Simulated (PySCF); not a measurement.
Compound: C6H4INO2.
SMILES with atom numbers: `[O:1]=[N+:2]([O-:3])[c:4]1[cH:5][cH:6][c:7]([I:8])[cH:9][cH:10]1` (hydrogens: H11 on C5; H12 on C6; H13 on C9; H14 on C10)

Theory: PBE0-D3(BJ)/def2-SVP geometry optimisation, gas phase, def2 core potentials past Kr in PySCF 2.14.0.

**Question.** List the bond lengths, angles and torsions at this level.

**Answer.** 
```json
{"bond": "O1=N2, N2–O3", "length (bohr)": "2.288"}
{"bond": "N2–C4", "length (bohr)": "2.775"}
{"bond": "C4–C5, C4–C10", "length (bohr)": "2.628"}
{"bond": "C5–C6, C9–C10", "length (bohr)": "2.628"}
{"bond": "C6–C7, C7–C9", "length (bohr)": "2.641"}
{"bond": "C7–I8", "length (bohr)": "3.961"}
{"bond": "C5–H11, C10–H14", "length (bohr)": "2.060"}
{"bond": "C6–H12, C9–H13", "length (bohr)": "2.062"}
```

Bonds in one row agree within 0.02 bohr and their mean is given. A selection of angles:
```json
{"angle": "O1–N2–O3", "degrees": "125.4"}
{"angle": "O1–N2–C4", "degrees": "117.3"}
{"angle": "N2–C4–C5", "degrees": "118.9"}
{"angle": "C5–C4–C10", "degrees": "122.1"}
{"angle": "C4–C5–C6", "degrees": "119.0"}
{"angle": "C4–C5–H11", "degrees": "119.3"}
{"angle": "C6–C5–H11", "degrees": "121.8"}
{"angle": "C5–C6–C7", "degrees": "119.4"}
{"angle": "C5–C6–H12", "degrees": "120.0"}
{"angle": "C7–C6–H12", "degrees": "120.5"}
{"angle": "C6–C7–I8", "degrees": "119.5"}
{"angle": "C6–C7–C9", "degrees": "121.1"}
{"angle": "C7–C9–H13", "degrees": "120.5"}
```

Dihedral angles: O1–N2–C4–C5 -1° (synperiplanar).

The 6-membered ring C4–C5–C6–C7–C9–C10 has internal angles of 118.9° to 122.1°; it is planar, 0.00 Å rms from its mean plane, widest ring torsion 0°. The 10 heavy atoms lie in one plane (0.006 Å rms). N2 (nitro nitrogen) is planar (angles 125.4°, 117.3° and 117.3°, sum 360.0°, 0.00 Å off the plane of its three neighbours). Of the pairs four or more bonds apart, O1···H11 is among the closest relative to their van der Waals radii: 2.38 Å, 87 % of the sum of Bondi's values.

Point group: C2v (tolerance 0.08 Å). PBE0-D3(BJ)/def2-SVP frequencies: not computed here.

Timing: a run of the PBE0-D3(BJ)/def2-SVP geometry optimisation behind this (14 atoms in its input) took 2.3 min on one thread of Intel Xeon Platinum 8375C, with a peak memory of 0.75 GiB. The host was shared with other jobs, which can slow a run.
